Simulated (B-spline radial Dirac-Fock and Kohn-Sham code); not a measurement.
# Binding energies of Sg¹⁰⁺ at several levels of theory

System: seaborgium as Sg¹⁰⁺, configuration 1s2 2s2 2p6 3s2 3p6 3d10 4s2 4p6 4d10 4f14 5s2 5p6 5d10 5f10 6s2 6p6 (tabulated as the ground configuration, which this calculation does not bear out).

The density-functional columns are spherical, spin-unpolarised Dirac-Kohn-Sham results without Breit or QED terms: −ε is minus the orbital energy of the initial state and ΔSCF the difference of two total energies. The reference in the last column comes from Dirac-Fock (average of configuration) total-energy differences with a finite nucleus, the Breit interaction including its frequency dependence, and self-energy and vacuum-polarisation corrections. All numbers are from a radial finite-basis atomic code, in eV; a selection of levels is shown. For the 1s level of heavy atoms much of the gap between ΔSCF and the reference is the Breit and QED part, -1228.9 eV here; for other levels the error of the functional can be larger.

```csv
level,LDA −ε,LDA ΔSCF,Dirac-Fock
K,165172.0,166171.0,164921.8
L1,32824.5,33025.0,33006.9
L2,31902.7,32172.1,31974.0
L3,23941.1,24127.2,24105.6
M1,8778.4,8841.7,8918.1
M2,8335.8,8405.3,8441.6
M3,6435.4,6491.4,6549.6
M4,5738.0,5805.6,5825.2
M5,5391.3,5454.9,5483.7
N1,2545.7,2575.3,2633.5
N2,2333.9,2363.9,2407.9
N3,1804.0,1830.3,1876.5
N4,1471.1,1498.0,1526.9
N5,1380.7,1406.7,1436.2
N6,942.3,970.2,975.1
N7,916.3,943.8,949.8
O1,746.4,763.2,785.8
O2,654.7,671.2,686.9
O3,507.6,522.6,542.4
O4,372.6,387.0,395.3
O5,350.8,364.8,373.5
"O6,7",191.1,203.7,201.7
P1,243.3,253.8,257.4
P2,210.4,220.5,218.8
P3,176.7,185.6,183.9
```
